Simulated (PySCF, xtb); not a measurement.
C₄H₇BO, SMILES CB1CC=CO1.

GFN2-xTB (xtb) at its own geometry gives an orbital gap of 4.62 eV and a dipole moment of 0.96 D.

Geometry optimised at PBE0-D3(BJ)/def2-SVP. This is a generated structure with no PubChem entry under its InChIKey; it may be hypothetical. Other conformers were not sampled.

Problem. What does PySCF with PBE/def2-TZVP give? (Estimate from the structure and the level; the computed values follow.)

Solution. gap 4.55 eV (levels -5.64 and -1.09 eV), dipole 0.97 D.
